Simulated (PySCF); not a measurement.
# Calculated NMR data

Rapidly exchanging positions averaged, in vacuum, relativity neglected, one conformer. Shieldings: GIAO PBE0/pcSseg-1; J couplings at B3LYP/pcJ-1 (spin–dipole term left out of most H,H and C,H couplings); GFN2-xTB geometry; PySCF 2.14.

References, each an isolated molecule treated in the same way: ¹H, ¹³C vs TMS. Multiplet labels drop J under 1 Hz and among equivalent protons, and merge close values. Unscaled 3J(H,H) run several per cent high. Where no couplings were computed, multiplicities follow the n + 1 count of equivalent neighbours, and m marks all less simple cases (inequivalent or close neighbours, rings, F or P nearby). Acid and N–H amide carbonyl carbons lie up to 10 ppm further downfield in solution (hydrogen bonding). Shifts are as computed. Against solution values, carbons near 30 ppm lie about +3 ppm off and those near 130 ppm about +5 ppm. Of 1211 compounds with measured shifts, 218 miss one by over three times the rms of a fit or turn the order of signals round; such compounds aren't used in these exercises. OH and NH positions are gas-phase values without hydrogen bonding to other molecules.

Compound 1 (CH8O3Si3). ¹H NMR (500 MHz, computed): δ 6.56 (br s, 1H), 5.80 (t, 2H), 5.11 (s, 3H), 4.35 (t, 2H). ¹³C{¹H} NMR (computed): δ 185.1. Structure: SMILES O=C(O)[SiH2][SiH2]O[SiH3].

Compound 2 (C5H7N). ¹H NMR (500 MHz, computed): δ 10.69 (br s, 1H), 8.80 (s, 1H), 2.19 (tt, J = 3.1, 1.4 Hz, 1H), 2.02 (m, 2H), 0.83 (m, 2H). ¹³C{¹H} NMR (computed): δ 172.5 (CH), 35.0 (CH2), 21.2 (CH), 17.0 (C). Structure: `[H]/N=C/[C@]12C[C@H]1C2`.

Compound 3 (C7H14O). ¹H NMR (500 MHz, computed): δ 6.03 (m, 1H), 5.89 (m, 1H), 4.07 (d, 2H), 3.52 (sept, 1H), 1.86 (d, 3H), 1.17 (d, 6H). ¹³C{¹H} NMR (computed): δ 138.1 (CH), 134.5 (CH), 76.6 (CH), 75.5 (CH2), 24.1 (CH3), 21.9 (CH3). Structure: `C/C=C/COC(C)C`.

Wall time of the runs: B3LYP/pcJ-1 indirect spin-spin coupling (13 atoms), 35 s; PBE0/pcSseg-1 NMR shielding (3 runs, 13 to 22 atoms), 12 to 76 s each. They ran on one thread of Arm Neoverse N1 (where recorded). Each time covers all that its run computed. Some hosts were shared, so the times are rough.
